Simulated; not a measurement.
`BCB(B)F` + `O=C[SeH]` → `B[Se]C=O` + `BB(C)F` at 298.15 K and 1 bar (ligand exchange at a B–C bond).

Calculated with an electronic-structure code (gas phase, PBE0-D4/def2-TZVP geometries, no zero-point term in ΔE). CCSD(T)/CBS adds triple-zeta CCSD(T) − MP2 to the extrapolated MP2 energy (def2 sets, frozen cores). For Se outer-core shells are correlated without core-valence functions, which leaves a few kJ/mol of doubt a bond. Scalar relativity is left out up to krypton. Each species was taken in one conformer, which may not be the lowest.

| species | CCSD(T)/CBS energy (Eh) | H − E (kJ/mol) | S (J/(mol·K)) |
| --- | --- | --- | --- |
| `BCB(B)F` | -215.84147 | 215.8 | 346.0 |
| `O=C[SeH]` | -2515.10866 | 82.0 | 278.8 |
| `B[Se]C=O` | -2540.51661 | 121.7 | 310.1 |
| `BB(C)F` | -190.46407 | 182.1 | 316.4 |

H − E and S are ideal-gas, rigid-rotor, harmonic terms from PBE0-D4/def2-TZVP, for one conformer and one mirror image of each species. 1 Eh = 2625.50 kJ/mol, R = 8.31446 J/(mol·K).

By hand: ΔE, ΔH, ΔS and ΔG.

ΔE = (-2540.51661) + (-190.46407) − (-215.84147) − (-2515.10866) = -0.03055 Eh = -80.2 kJ/mol. Δ(H − E) = 121.7 + 182.1 − 215.8 − 82.0 = 6.0, so ΔH = -74.2 kJ/mol. ΔS = 310.1 + 316.4 − 346.0 − 278.8 = 1.7 J/(mol·K). ΔG = -74.2 − 298.15 × (1.7)/1000 = -74.7 kJ/mol.

By hand: the equilibrium constant, and the temperature at which ΔG would vanish if ΔH and ΔS stayed fixed.

log₁₀ K = −ΔG/(RT ln 10) = 13.1. ΔH and −TΔS have one sign here, so there is no such temperature. One of them is within its doubt of zero, so this could turn.

The number of gas molecules stays the same, so ΔS is small and ΔH decides. A doubt of 5 kJ/mol in ΔE shifts log₁₀ K by 0.9 here. Other conformers and mirror images would add mixing entropy, several J/(mol·K) or more a flexible species. Modes under 60 cm⁻¹, often nearly free rotors, make the harmonic entropy too high. These are equilibria of isolated gas molecules and say nothing of rates. Largest T1 diagnostic: 0.016 (customary marks: 0.02 for closed shells, 0.045 for open ones).

Wall-clock times of runs on species here (5 to 11 atoms): PBE0-D4/def2-TZVP relaxation (4 runs), 20 to 91 s each; PBE0-D4/def2-TZVP vibrational analysis (4 runs), 69 s to 3.6 min each. They ran on 2 threads of various AMD EPYC and Arm Neoverse processors. The hosts were shared with other jobs. The program was a development build.
